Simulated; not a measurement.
Reactions of C$_{4}$H$_{10}$S, SMILES `CCCCS`.

Calculated with an electronic-structure code (gas phase, PBE0-D4/def2-TZVP geometries, no zero-point term in ΔE). CCSD(T)/CBS adds triple-zeta CCSD(T) − MP2 to the extrapolated MP2 energy (def2 sets, frozen cores). This one scheme is used for every species, atoms too. No spin–orbit coupling; open shells (•) take unrestricted orbitals. Spin–orbit coupling would lower the free atoms: a little for C, S. Bonds to Ga, Ge are less sure, by a few kJ/mol each and by 10 to 20 or more in all where they break to atoms, as the def2 sets lack core-valence functions. Scalar relativity is left out up to krypton. One conformer a species, not always the lowest.

```csv
reaction,CCSD(T)/CBS(def2) (kJ/mol)
`CCCCS` → 4 C• + 10 H• + S•,5687
`CCCCS` + `[SH][GeH3]` → `SC[S][GeH3]` + `CCC`,?
`CCCCS` → `[CH2]` (triplet) + `CCCS`,437
`CCCCS` + H₂ → `CCS` + `CC`,?
`CCCCS` + `CCC(C)CC` → `CCC(C)(CC)CC` + `CCS`,-4
`CCCCS` + `CC#CCCC` → `CCCC#CCCCC` + CH₃SH,3
`CCCCS` + `[CH3][GeH3]` → `[CH3][GeH2][CH2]S` + `CCC`,-24
`CCCCS` → `CSC(C)C`,1
`CCCCS` + `[SH][GaH2]` → `C[S][GaH2]` + `CCCS`,?
`CCCCS` + H₂S → `CCCS` + CH₃SH,15
```

**Question.** Fill in the missing values. (Estimate.)

**Answer.** The program gave: `CCCCS` + `[SH][GeH3]` → `SC[S][GeH3]` + `CCC`: +17.7 kJ/mol; `CCCCS` + H₂ → `CCS` + `CC`: -56.9 kJ/mol; `CCCCS` + `[SH][GaH2]` → `C[S][GaH2]` + `CCCS`: +18.0 kJ/mol.

Largest T1 diagnostic: 0.013, for `[SH][GaH2]`.

Wall times of runs on species here: PBE0-D4/def2-TZVP vibrational analysis (13 runs), 0.15 s to 4.7 min each. They ran on 2 to 4 threads of various AMD EPYC, Arm Neoverse and Intel Xeon processors (where recorded), plus one NVIDIA H100 GPU for one of the runs. Some shared hosts and GPUs; development build.
